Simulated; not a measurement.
Problem. The mean radii <r> (bohr) of the occupied orbitals of an atom or ion are listed with their occupations. Calculated with a radial shooting solver on a logarithmic mesh with Libxc functionals: Dirac Kohn-Sham, Wu-Cohen GGA, spin-unpolarised, spherical densities, finite nucleus; Fermi nuclear charge, rms radius of each element as measured or else 0.836 A^(1/3) + 0.57 fm.

| orbital | occ. | <r> |
|---|---|---|
| 1s1/2 | 2 | 0.01529 |
| 2s1/2 | 2 | 0.06359 |
| 2p1/2 | 2 | 0.05195 |
| 2p3/2 | 4 | 0.06124 |
| 3s1/2 | 2 | 0.1650 |
| 3p1/2 | 2 | 0.1556 |
| 3p3/2 | 4 | 0.1724 |
| 3d3/2 | 4 | 0.1493 |
| 3d5/2 | 6 | 0.1543 |
| 4s1/2 | 2 | 0.3556 |
| 4p1/2 | 2 | 0.3542 |
| 4p3/2 | 4 | 0.3854 |
| 4d3/2 | 4 | 0.3813 |
| 4d5/2 | 6 | 0.3904 |
| 4f5/2 | 6 | 0.3739 |
| 4f7/2 | 4 | 0.3781 |

Name the element and its charge. Open shells, if any, fill j = l - 1/2 first.

Solution. Z = 85, astatine, charge +29: At29+ in [Kr] 4d10 4f10. The 1s radius gives Z: for a bare nucleus <r> = (2 gamma + 1)/(2Z) with gamma = sqrt(1 - (Z/c)^2), 0.01511 bohr for Z = 85, and screening makes it slightly larger (0.01529 here). The occupations add up to 56, and the charge is Z minus that.

Time and hardware: the run behind this took 0.19 s of wall time on one thread (processor not recorded).
